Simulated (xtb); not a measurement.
CH₂I, charge +1, singlet, geometry from GFN2-xTB (a state made from the parent by changing its charge); GFN2-xTB (xtb).

xtb was given this input:
```
$ xtb mol.xyz --gfn 2 --chrg 1 --json

# file mol.xyz
4

C     -1.70027081    -0.01933978    -0.01336973
I      0.27737169     0.00315497     0.00218105
H     -2.26005831     0.91811032    -0.04479860
H     -2.23901642    -0.96928517     0.00942106
```

Output, abridged:

```
   ID    Z sym.   atoms
    1    6 C      1
    2   53 I      2
    3    1 H      3, 4

           -------------------------------------------------
          |                Calculation Setup                |
           -------------------------------------------------

           -------------------------------------------------
          |                 G F N 2 - x T B                 |
           -------------------------------------------------

          ...................................................
          :                      SETUP                      :
          :.................................................:
          :  # basis functions                  16          :
          :  # atomic orbitals                  15          :
          :  # shells                            7          :
          :  # electrons                        12          :
          :  max. iterations                   250          :
          :  Hamiltonian                  GFN2-xTB          :
          :  restarted?                      false          :
          :  GBSA solvation                  false          :
          :  PC potential                    false          :
          :  electronic temp.          300.0000000     K    :
          :  accuracy                    1.0000000          :
          :  -> integral cutoff          0.2500000E+02      :
          :  -> integral neglect         0.1000000E-07      :
          :  -> SCF convergence          0.1000000E-05 Eh   :
          :  -> wf. convergence          0.1000000E-03 e    :
          :  Broyden damping             0.4000000          :
          :  net charge                          1          :
          :  unpaired electrons                  0          :
          ...................................................

 iter      E             dE          RMSdq      gap      omega  full diag
   1     -6.2545814 -0.625458E+01  0.108E+01    2.78       0.0  T
   2     -5.8352325  0.419349E+00  0.223E+01    0.50       1.0  T
   3     -6.3289749 -0.493742E+00  0.117E+01    0.93       1.0  T
   4     -6.4335827 -0.104608E+00  0.252E+00    1.45       1.0  T
   5     -6.4318495  0.173312E-02  0.225E+00    1.46       1.0  T
   6     -6.4357247 -0.387516E-02  0.460E-01    1.35       1.0  T
   7     -6.4359083 -0.183605E-03  0.314E-01    1.31       1.0  T
   8     -6.4359124 -0.414270E-05  0.251E-01    1.31       1.0  T
   9     -6.4359339 -0.214710E-04  0.578E-02    1.32       1.0  T
[...]
         :: total energy              -6.382178965732 Eh    ::
[...]
        12                         -0.2524983              -6.8708
        13                         -0.1268508              -3.4518
        14                         -0.0206815              -0.5628
        15                          0.2705364               7.3617
      -------------------------------------------------------------
                  HL-Gap            0.0486238 Eh            1.3231 eV
             Fermi-level           -0.6757824 Eh          -18.3890 eV

     #   Z          covCN         q      C6AA      α(0)
     1   6 C        2.812     0.064    26.553     8.443
     2  53 I        0.976     0.447   340.881    31.872
     3   1 H        0.930     0.244     0.899     1.482
     4   1 H        0.930     0.244     0.899     1.482

 Mol. C6AA /au·bohr⁶  :        650.063091
 Mol. C8AA /au·bohr⁸  :      44590.743625
 Mol. α(0) /au        :         43.279296

Wiberg/Mayer (AO) data.
largest (>0.10) Wiberg bond orders for each atom

 ---------------------------------------------------------------------------
     #   Z sym  total        # sym  WBO       # sym  WBO       # sym  WBO
 ---------------------------------------------------------------------------
     1   6 C    3.735 --     2 I    1.910     4 H    0.913     3 H    0.913
     2  53 I    1.962 --     1 C    1.910
     3   1 H    0.940 --     1 C    0.913
     4   1 H    0.940 --     1 C    0.913
 ---------------------------------------------------------------------------

Topologies differ in total number of bonds
Writing topology from bond orders to xtbtopo.mol

molecular dipole:
                 x           y           z       tot (Debye)
 q only:       -2.050      -0.023      -0.016
   full:       -1.638      -0.019      -0.013       4.165
molecular quadrupole (traceless):
                xx          xy          yy          xz          yz          zz
 q only:        8.840       0.138      -3.255       0.114      -0.066      -5.586
  q+dip:        8.833       0.130      -2.502       0.120      -0.109      -6.330
   full:        8.611       0.146      -4.237       0.102      -0.003      -4.374

           -------------------------------------------------
          | TOTAL ENERGY               -6.382178965732 Eh   |
          | GRADIENT NORM               0.000017305781 Eh/α |
          | HOMO-LUMO GAP               1.323122168649 eV   |
           -------------------------------------------------

normal termination of xtb
```
